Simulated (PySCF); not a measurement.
CH$_{2}$, charge +1, doublet, linear geometry from GFN2-xTB, though the ion's ground state is bent (a state made from the parent by changing its charge; the spin is typed, not shown lowest).

Here is a job for PySCF.
```python
from pyscf import gto, scf, dft

mol = gto.M(
    atom='''
C     0.00000000    0.00000000    0.00000000
H    -0.00000000   -0.00000000   -1.11194657
H     0.00000000    0.00000000    1.11194657
''',
    basis='pcseg-1',
    charge=1,
    spin=1,
    verbose=4,
)

mf = dft.UKS(mol)
mf.xc = 'm062x'
mf = mf.density_fit(auxbasis='def2-universal-jkfit')
mf.kernel()
```

**Question.** What does this run give for the total energy, <S^2>, Mulliken (on the basis functions themselves) charges in atom order, number of basis functions?

**Answer.** 
```json
{
 "total_energy": "-38.7367 Eh",
 "<S^2>": "0.755",
 "Mulliken (on the basis functions themselves) charges in atom order": "C1 0.33, H2 0.34, H3 0.34",
 "number_of_basis_functions": "24"
}
```

These values belong to the state on which the SCF converged, which isn't shown to be the lowest.
